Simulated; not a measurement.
Reactions of C3H10O3Si, SMILES `CC[Si](O)(O)OC`.

Program: an electronic-structure code. Geometries: PBE0-D4/def2-TZVP. ΔE: electronic, gas phase. CCSD(T)/CBS adds triple-zeta CCSD(T) − MP2 to the extrapolated MP2 energy (def2 sets, frozen cores). This one scheme is used for every species. Functionals use def2-TZVPP. Each species was taken in one conformer, which may not be the lowest.

| reaction | PBE-D4 (kJ/mol) | LDA (SPW92) (kJ/mol) | PBE0-D4 (kJ/mol) |
| --- | --- | --- | --- |
| `CC[Si](O)(O)OC` → `CCO` + `CO[Si]O` | 312 | 336 | 335 |
| `CC[Si](O)(O)OC` → `CC[SiH](O)O` + `C=O` | 218 | 264 | 235 |
| `CC[Si](O)(O)OC` → `CC[Si]OC` + `OO` | 711 | 755 | 751 |
| `CC[Si](O)(O)OC` → `CCOC` + `O[Si]O` | 295 | 316 | 318 |

**Question.** Give the CCSD(T)/CBS values in the same order. (An estimate is asked.)

**Answer.** The calculation gave: 338, 228, 767, 319 kJ/mol.

Largest T1 diagnostic: 0.015, for `C=O`.

Wall-clock times of runs on species here: PBE0-D4/def2-TZVP vibrational analysis (8 runs), 4 s to 5.2 min each. They ran on 2 to 4 threads (processor not recorded). Development build of the program.
